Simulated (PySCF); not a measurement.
Ligand exchange on a metal centre used in film growth or etching (M(amd)X3, M = Zr). Gas-phase values, no solvent. One relaxed conformer stands for each flexible species; it need not be the lowest.

Computed with PBE-D3(BJ)/def2-TZVP // BP86-D3(BJ)/def2-SVP run with PySCF. 

```tsv
species	HOMO (eV)	HOMO–LUMO gap (eV)	coordination number
X = Cl	-6.58	3.48	6
X = F ([Zr(formamidinato)(F)3])	-6.40	4.10	6
X = Br ([Zr(formamidinato)(Br)3])	-6.56	3.37	6
X = OH	-5.48	4.28	?
X = NH2 ([Zr(formamidinato)(NH2)3])	?	?	6
X = H ([Zr(formamidinato)(H)3])	-5.95	?	6
```

Q: What belongs in the gaps?

A: 
- X = OH, coordination number: 6
- X = NH2 ([Zr(formamidinato)(NH2)3]), HOMO (eV): -5.10
- X = NH2 ([Zr(formamidinato)(NH2)3]), HOMO–LUMO gap (eV): 3.96
- X = H ([Zr(formamidinato)(H)3]), HOMO–LUMO gap (eV): 3.34
